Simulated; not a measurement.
# Nudged elastic band run: AlH6OPSi

The input (input.yaml):

```yaml
crystal:
  periodic: [false, false, false]
  atoms:
    - { symbol: O, position_ang: [-2.118804, 0.693596, -0.615097] }
    - { symbol: Al, position_ang: [-0.585714, 1.378177, -0.300873] }
    - { symbol: Si, position_ang: [1.239063, -0.240415, -0.407757] }
    - { symbol: P, position_ang: [0.899906, -2.04891, 0.948433] }
    - { symbol: H, position_ang: [-2.959525, 1.154937, -0.597958] }
    - { symbol: H, position_ang: [-0.492183, 2.92381, 0.072235] }
    - { symbol: H, position_ang: [1.412008, -0.794126, -1.790866] }
    - { symbol: H, position_ang: [2.561979, 0.340243, -0.007079] }
    - { symbol: H, position_ang: [-0.477632, -2.192012, 0.592759] }
    - { symbol: H, position_ang: [0.604103, -1.266499, 2.109204] }
basis:
  gaussian: { orbitals: def2-SVP }
hamiltonian:
  xc: pbe0
neb:
  order_check: false
  images: 9
  f_tol: 0.05
  max_iterations: 60
  final_atoms:
    - { symbol: O, position_ang: [-2.89594846, 0.57578195, -0.73694537] }
    - { symbol: Al, position_ang: [-1.32176665, 0.27312821, -0.62107584] }
    - { symbol: Si, position_ang: [1.0062724, -0.38741552, -0.36905353] }
    - { symbol: P, position_ang: [1.32913724, -2.07828974, 1.11540881] }
    - { symbol: H, position_ang: [-1.42922765, 2.86229272, -0.30634713] }
    - { symbol: H, position_ang: [-0.7085558, 3.09665169, -0.19852543] }
    - { symbol: H, position_ang: [1.53317692, -0.82012458, -1.69939802] }
    - { symbol: H, position_ang: [1.7915281, 0.79919893, 0.09137286] }
    - { symbol: H, position_ang: [0.266849, -2.88281377, 0.59763725] }
    - { symbol: H, position_ang: [0.51173589, -1.48960889, 2.12992741] }
  initial_path:
    images:
      - { positions_ang: [[-2.118804, 0.693596, -0.615097], [-0.585714, 1.378177, -0.300873], [1.239063, -0.240415, -0.407757], [0.899906, -2.04891, 0.948433], [-2.959525, 1.154937, -0.597958], [-0.492183, 2.92381, 0.072235], [1.412008, -0.794126, -1.790866], [2.561979, 0.340243, -0.007079], [-0.477632, -2.192012, 0.592759], [0.604103, -1.266499, 2.109204]] }
      - { positions_ang: [[-2.14959994, 0.61465522, -0.68125902], [-0.61369667, 1.31553594, -0.33162824], [1.22792378, -0.24822408, -0.41008131], [0.91420051, -2.02852037, 0.95402287], [-2.82801359, 1.29032556, -0.47143663], [-0.52284643, 2.86283014, 0.05326286], [1.43199274, -0.79284047, -1.78274665], [2.52864424, 0.38184669, 0.00374129], [-0.46329206, -2.2088001, 0.56919868], [0.55788841, -1.23800752, 2.09992715]] }
      - { positions_ang: [[-2.18039587, 0.53571444, -0.74742104], [-0.64167935, 1.25289488, -0.36238348], [1.21678457, -0.25603317, -0.41240562], [0.92849502, -2.00813075, 0.95961274], [-2.69650219, 1.42571412, -0.34491527], [-0.55350986, 2.80185029, 0.03429072], [1.45197747, -0.79155494, -1.77462731], [2.49530948, 0.42345038, 0.01456158], [-0.44895211, -2.2255882, 0.54563837], [0.51167383, -1.20951605, 2.0906503]] }
      - { positions_ang: [[-2.21119181, 0.45677366, -0.81358306], [-0.66966202, 1.19025381, -0.39313871], [1.20564535, -0.26384225, -0.41472992], [0.94278954, -1.98774112, 0.96520261], [-2.56499078, 1.56110269, -0.2183939], [-0.58417329, 2.74087043, 0.01531857], [1.47196221, -0.79026942, -1.76650796], [2.46197472, 0.46505406, 0.02538187], [-0.43461217, -2.2423763, 0.52207805], [0.46545924, -1.18102457, 2.08137346]] }
      - { positions_ang: [[-2.24198774, 0.37783288, -0.87974508], [-0.69764469, 1.12761275, -0.42389395], [1.19450614, -0.27165134, -0.41705423], [0.95708405, -1.96735149, 0.97079248], [-2.43347938, 1.69649125, -0.09187253], [-0.61483672, 2.67989058, -0.00365357], [1.49194695, -0.78898389, -1.75838862], [2.42863996, 0.50665775, 0.03620216], [-0.42027222, -2.2591644, 0.49851774], [0.41924466, -1.15253309, 2.07209661]] }
      - { positions_ang: [[-2.27278368, 0.2988921, -0.9459071], [-0.72562736, 1.06497169, -0.45464919], [1.18336692, -0.27946042, -0.41937854], [0.97137856, -1.94696186, 0.97638235], [-2.30196797, 1.83187981, 0.03464883], [-0.64550015, 2.61891072, -0.02262571], [1.51193169, -0.78769836, -1.75026927], [2.3953052, 0.54826144, 0.04702245], [-0.40593228, -2.2759525, 0.47495742], [0.37303007, -1.12404162, 2.06281976]] }
      - { positions_ang: [[-2.39741663, 0.35427007, -0.90411475], [-0.84485522, 0.90660299, -0.48793452], [1.14794802, -0.30105144, -0.40931354], [1.0429303, -1.97322744, 1.00418764], [-2.12741991, 2.03796239, -0.03355036], [-0.65811128, 2.71445892, -0.05780566], [1.51618073, -0.7941836, -1.74009502], [2.27454978, 0.59844894, 0.05589253], [-0.27137602, -2.39732475, 0.49949339], [0.40077124, -1.19715507, 2.07624129]] }
      - { positions_ang: [[-2.52204959, 0.40964804, -0.86232241], [-0.96408308, 0.7482343, -0.52121985], [1.11252912, -0.32264246, -0.39924854], [1.11448203, -1.99949301, 1.03199293], [-1.95287184, 2.24404497, -0.10174955], [-0.67072241, 2.81000711, -0.0929856], [1.52042978, -0.80066885, -1.72992077], [2.15379436, 0.64863643, 0.06476261], [-0.13681977, -2.518697, 0.52402935], [0.4285124, -1.27026852, 2.08966282]] }
      - { positions_ang: [[-2.64668254, 0.46502601, -0.82053006], [-1.08331093, 0.5898656, -0.55450518], [1.07711021, -0.34423348, -0.38918354], [1.18603377, -2.02575859, 1.05979822], [-1.77832378, 2.45012755, -0.16994874], [-0.68333354, 2.9055553, -0.12816555], [1.52467883, -0.80715409, -1.71974652], [2.03303894, 0.69882393, 0.0736327], [-0.00226351, -2.64006926, 0.54856532], [0.45625356, -1.34338198, 2.10308435]] }
      - { positions_ang: [[-2.7713155, 0.52040398, -0.77873772], [-1.20253879, 0.43149691, -0.58779051], [1.04169131, -0.3658245, -0.37911853], [1.2575855, -2.05202417, 1.08760352], [-1.60377572, 2.65621013, -0.23814793], [-0.69594467, 3.0011035, -0.16334549], [1.52892787, -0.81363933, -1.70957227], [1.91228352, 0.74901143, 0.08250278], [0.13229275, -2.76144151, 0.57310128], [0.48399473, -1.41649543, 2.11650588]] }
      - { positions_ang: [[-2.89594846, 0.57578195, -0.73694537], [-1.32176665, 0.27312821, -0.62107584], [1.0062724, -0.38741552, -0.36905353], [1.32913724, -2.07828974, 1.11540881], [-1.42922765, 2.86229272, -0.30634713], [-0.7085558, 3.09665169, -0.19852543], [1.53317692, -0.82012458, -1.69939802], [1.7915281, 0.79919893, 0.09137286], [0.266849, -2.88281377, 0.59763725], [0.51173589, -1.48960889, 2.12992741]] }
```

Launched with:

```bash
$ dft run input.yaml --threads 2 --pin off --max-ram 3072MiB --backend cpu --events-out ev --progress --plain --runs-dir out
```

Output, in part (warnings, iteration lines, the closing report on the highest movable image, with atoms numbered from 0):

```
NEB end point (image 0): max|allowed force component| = 7.141e-3 eV/Å (the criterion of neb.relax_end_points is 1.000e-2)
NEB end point (image 10): max|allowed force component| = 1.548e-2 eV/Å (the criterion of neb.relax_end_points is 1.000e-2)
NEB iter   1: max|band force component| = 4.168e0 eV/Å  barrier→ = 4.8211 eV  barrier← = 2.2934 eV  Δτ_max = 0.2000 Å  (295 SCF iters)
NEB iter   2: max|band force component| = 4.109e0 eV/Å  barrier→ = 4.1204 eV  barrier← = 1.5928 eV  Δτ_max = 0.2000 Å  (258 SCF iters)
NEB iter   3: max|band force component| = 3.821e0 eV/Å  barrier→ = 3.5023 eV  barrier← = 0.9746 eV  Δτ_max = 0.1993 Å  (251 SCF iters)
NEB iter   4: max|band force component| = 3.746e0 eV/Å  barrier→ = 2.8498 eV  barrier← = 0.3222 eV  Δτ_max = 0.2000 Å  (255 SCF iters)
NEB iter   5: max|band force component| = 4.797e0 eV/Å  barrier→ = 3.0355 eV  barrier← = 0.5078 eV  Δτ_max = 0.1000 Å  (250 SCF iters)
NEB iter   6: max|band force component| = 1.168e0 eV/Å  barrier→ = 2.8418 eV  barrier← = 0.3141 eV  Δτ_max = 0.1906 Å  (236 SCF iters)
NEB iter   7: max|band force component| = 2.196e0 eV/Å  barrier→ = 2.9029 eV  barrier← = 0.3753 eV  Δτ_max = 0.0946 Å  (240 SCF iters)
NEB iter   8: max|band force component| = 7.266e-1 eV/Å  barrier→ = 2.8035 eV  barrier← = 0.2759 eV  Δτ_max = 0.0627 Å  (236 SCF iters)
NEB iter   9: max|band force component| = 6.051e-1 eV/Å  barrier→ = 2.7737 eV  barrier← = 0.2460 eV  Δτ_max = 0.0943 Å  (235 SCF iters)
NEB iter  10: max|band force component| = 5.592e-1 eV/Å  barrier→ = 2.7378 eV  barrier← = 0.2101 eV  CI = image 6  Δτ_max = 0.1899 Å  (238 SCF iters)
NEB iter  11: max|band force component| = 5.324e-1 eV/Å  barrier→ = 2.8046 eV  barrier← = 0.2769 eV  CI = image 6  Δτ_max = 0.1195 Å  (246 SCF iters)
NEB iter  12: max|band force component| = 9.224e-1 eV/Å  barrier→ = 2.8015 eV  barrier← = 0.2738 eV  CI = image 6  Δτ_max = 0.0593 Å  (237 SCF iters)
NEB iter  13: max|band force component| = 2.815e-1 eV/Å  barrier→ = 2.8018 eV  barrier← = 0.2741 eV  CI = image 6  Δτ_max = 0.0898 Å  (231 SCF iters)
NEB iter  14: max|band force component| = 1.730e-1 eV/Å  barrier→ = 2.8000 eV  barrier← = 0.2723 eV  CI = image 6  Δτ_max = 0.0559 Å  (223 SCF iters)
NEB iter  15: max|band force component| = 8.779e-2 eV/Å  barrier→ = 2.7973 eV  barrier← = 0.2696 eV  CI = image 6  Δτ_max = 0.1176 Å  (230 SCF iters)
NEB iter  16: max|band force component| = 1.685e-1 eV/Å  barrier→ = 2.7964 eV  barrier← = 0.2687 eV  CI = image 6  Δτ_max = 0.0601 Å  (227 SCF iters)
NEB iter  17: max|band force component| = 1.935e-1 eV/Å  barrier→ = 2.7959 eV  barrier← = 0.2683 eV  CI = image 6  Δτ_max = 0.0299 Å  (221 SCF iters)
NEB iter  18: max|band force component| = 1.009e-1 eV/Å  barrier→ = 2.7955 eV  barrier← = 0.2679 eV  CI = image 6  Δτ_max = 0.0593 Å  (214 SCF iters)
NEB iter  19: max|band force component| = 5.621e-2 eV/Å  barrier→ = 2.7954 eV  barrier← = 0.2677 eV  CI = image 6  Δτ_max = 0.0313 Å  (210 SCF iters)
NEB iter  20: max|band force component| = 4.675e-2 eV/Å  barrier→ = 2.7953 eV  barrier← = 0.2677 eV  CI = image 6  Δτ_max = 0.0000 Å  (452 SCF iters)
Total energy: -25885.17809902 eV, -951.2627495350 hartree
Atom 0 at    -2.619599     1.018563    -0.858741 Å, force    -0.004535     0.002245     0.001424 eV/Å
Atom 1 at    -1.027185     0.721485    -0.627262 Å, force     0.002444    -0.000859    -0.000123 eV/Å
Atom 2 at     1.151616    -0.337563    -0.396552 Å, force     0.001789    -0.004197    -0.002893 eV/Å
Atom 3 at     1.181260    -2.072226     1.078062 Å, force     0.004911     0.002551     0.005330 eV/Å
Atom 4 at    -1.818385     2.247707    -0.260939 Å, force    -0.001362    -0.000926    -0.000411 eV/Å
Atom 5 at    -1.021688     2.548585     0.009590 Å, force     0.000180     0.002538     0.000371 eV/Å
Atom 6 at     1.608543    -0.855912    -1.723275 Å, force    -0.000542    -0.000398    -0.000660 eV/Å
Atom 7 at     2.139846     0.681481     0.075844 Å, force     0.001387     0.000133     0.000463 eV/Å
Atom 8 at    -0.028281    -2.659211     0.592698 Å, force    -0.000682    -0.000827    -0.004596 eV/Å
Atom 9 at     0.517074    -1.344107     2.113575 Å, force    -0.003589    -0.000260     0.001096 eV/Å
Dipole moment:     0.710265    -0.103037     0.166745 e Å
```

The run converged. Neighbouring images differ by up to 1.2 eV, so the band resolves the path poorly. A vibrational analysis at the climbing image gives 2 clearly imaginary modes (887i, 47i cm⁻¹): a point of higher order, so a lower path passes nearby. The orbitals stay closed-shell, which can raise the energy where a bond breaks towards radicals; this wasn't checked here.

Final band (atoms are numbered from 1 in the order of the input):

```csv
image,path coordinate (Å),energy (eV),O1–H5 (Å),Al2–H6 (Å),H5–H6 (Å)
0,0.00,0.00,0.96,1.59,3.11
1,0.49,0.01,0.96,1.59,3.08
2,0.99,0.05,0.96,1.59,2.93
3,1.48,0.21,0.96,1.59,2.55
4,1.98,0.62,0.97,1.60,1.97
5,2.47,1.59,1.07,1.72,1.38
6,2.97,2.80,1.58,1.93,0.89
7,3.43,2.62,2.09,2.29,0.78
8,3.89,2.54,2.50,2.67,0.77
9,4.35,2.53,2.76,2.95,0.76
10,4.81,2.53,2.75,2.92,0.77
```

Time of the run: 6.5 min on 2 threads of Arm Neoverse V1 (shared host), peak memory 0.21 GiB.
